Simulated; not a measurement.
C3H10SSi can be A, `CCS[SiH2]C`, or B, `C[SiH2]C(C)S`.

Gas-phase electronic energies from the program, PBE0-D4/def2-TZVP geometries. CCSD(T)/CBS is the MP2 limit (def2-TZVPP, def2-QZVPP) plus CCSD(T) − MP2 in def2-TZVPP, frozen cores. Functionals use def2-TZVPP. B3LYP here is the variant with VWN-RPA as its local correlation; programs differ in this. Each species was taken in one conformer, which may not be the lowest.

Q: Which isomer does CCSD(T)/CBS put lower? Give the gap. (An estimate is asked.)

A: The calculation gave: A, by 15.6 kcal/mol.

Q: Give E(B) − E(A) in kcal/mol with B3LYP, CCSD(T)/def2-TZVPP, MP2/def2-TZVPP, CCSD/def2-TZVPP, ωB97M-V, B3LYP-D4, HF/def2-TZVPP. (Estimate.)

A: The calculation gave: B3LYP 16.9, CCSD(T)/def2-TZVPP 15.0, MP2/def2-TZVPP 15.5, CCSD/def2-TZVPP 15.2, ωB97M-V 15.3, B3LYP-D4 15.9, HF/def2-TZVPP 17.8. None reverses the order clearly.

Largest T1 diagnostic: 0.010.

The D4 term adds −1.0 kcal/mol with B3LYP and −0.6 kcal/mol with PBE0; it sums over pairs of atoms, weighted by their polarisabilities, and B3LYP, whose exchange is more repulsive, gets the larger term. In def2-TZVPP, CCSD(T) changes the Hartree–Fock value by −2.7 kcal/mol (the triples alone add −0.2 kcal/mol) and MP2 changes it by −2.3 kcal/mol.

Wall-clock times of runs on species here (15 atoms): PBE0-D4/def2-TZVPP single point (2 runs), 2.1 to 2.9 s each; PBE0-D4/def2-TZVP relaxation (2 runs), 12 to 26 s each. They ran on one NVIDIA H100 GPU, with 2 threads of AMD EPYC 7R13. The hosts and some GPUs were shared with other jobs. The program was a development build.
